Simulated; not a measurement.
Calculated with an electronic-structure code (gas phase, PBE0-D4/def2-TZVP geometries, no zero-point term in ΔE). CCSD(T)/CBS is the MP2 limit (def2-TZVPP, def2-QZVPP) plus CCSD(T) − MP2 in def2-TZVPP, frozen cores. This one scheme is used for every species. def2 core potentials past Kr. For Sn outer-core shells are correlated without core-valence functions, which leaves a few kJ/mol of doubt a bond. One conformer a species, not always the lowest.

Reaction (ligand exchange at a B–N bond): `FBN([SiH3])[SiH3]` + `N[CH2][SnH3]` → `FBN[CH2][SnH3]` + `[SiH3]N[SiH3]`

`FBN([SiH3])[SiH3]`:

Cartesian coordinates in Å:
```
F -1.676 1.368 1.406
B -1.369 0.942 0.175
N -0.219 0.146 0.004
Si 0.255 -0.450 -1.570
Si 0.761 -0.255 1.409
H -2.090 1.262 -0.724
H 0.302 -1.935 -1.555
H 1.607 0.057 -1.919
H -0.736 0.016 -2.569
H 1.306 0.970 2.042
H 1.881 -1.091 0.902
H -0.024 -1.030 2.399
```

`N[CH2][SnH3]`:

Z-matrix (Å, degrees):
```
C
Sn 1 2.157
N 1 1.455 2 109.3
H 1 1.099 2 109.2 3 127.2
H 1 1.093 2 106.3 3 -117.6
H 2 1.706 1 110.5 3 70.9
H 2 1.712 1 108.1 3 -48.5
H 2 1.712 1 110.9 3 -167.7
H 3 1.013 1 111.2 2 -175.6
H 3 1.012 1 111.2 2 65.2
```

`FBN[CH2][SnH3]`:

Cartesian coordinates in Å:
```
F -2.215 1.457 0.426
B -0.947 1.876 0.535
N 0.068 1.147 -0.077
C -0.087 -0.073 -0.838
Sn 0.736 -1.800 0.185
H -0.710 2.869 1.158
H 1.015 1.470 0.034
H 0.383 0.015 -1.821
H -1.149 -0.255 -1.000
H 0.710 -3.184 -0.817
H 2.355 -1.434 0.605
H -0.158 -2.088 1.609
```

`[SiH3]N[SiH3]`:

```xyz
10

Si   -0.785    0.550   -1.232
N     0.485    0.401   -0.073
Si    0.613   -0.685    1.262
H    -1.922   -0.275   -0.753
H    -0.382    0.079   -2.586
H    -1.214    1.969   -1.371
H     1.289    0.993   -0.231
H    -0.703   -1.352    1.418
H     0.960    0.046    2.511
H     1.660   -1.724    1.055
```

```tsv
species	CCSD(T)/CBS(def2) energy (Eh)
`FBN([SiH3])[SiH3]`	-761.79139
`N[CH2][SnH3]`	-310.95215
`FBN[CH2][SnH3]`	-435.64520
`[SiH3]N[SiH3]`	-637.10515
```

Work out ΔE.

ΔE = (-435.64520) + (-637.10515) − (-761.79139) − (-310.95215) = -0.00681 Eh = -17.9 kJ/mol.

Largest T1 diagnostic among the species: 0.013.

From BLYP to BHLYP (50 % exact exchange), in def2-TZVPP and without D4, ΔE moves by +3.6 kJ/mol. In def2-TZVPP, CCSD(T) changes the Hartree–Fock value by +3.5 kJ/mol (the triples alone add +0.8 kJ/mol) and MP2 changes it by +3.1 kJ/mol.

Wall times of runs on species here (10 to 12 atoms): PBE0-D4/def2-TZVPP single point (4 runs), 2.7 to 6.5 s each on 2 to 4 threads; CCSD(T)/def2-QZVPP single point, 17 s on one NVIDIA H100 GPU, with 2 threads; MP2/def2-QZVPP single point (3 runs), 18 to 55 s each on 2 to 4 threads; PBE0-D4/def2-TZVP relaxation (4 runs), 22 to 98 s each on 2 to 4 threads; CCSD(T)/def2-TZVPP single point (4 runs), 13 s to 12 min each on 2 to 4 threads, plus one NVIDIA H100 GPU for one of the runs; PBE0-D4/def2-TZVP vibrational analysis (4 runs), 2 to 3.5 min each on 2 to 4 threads. They ran on Arm Neoverse N1 or Arm Neoverse V2 (where recorded). Some hosts and some GPUs were shared, and the program was a development build.
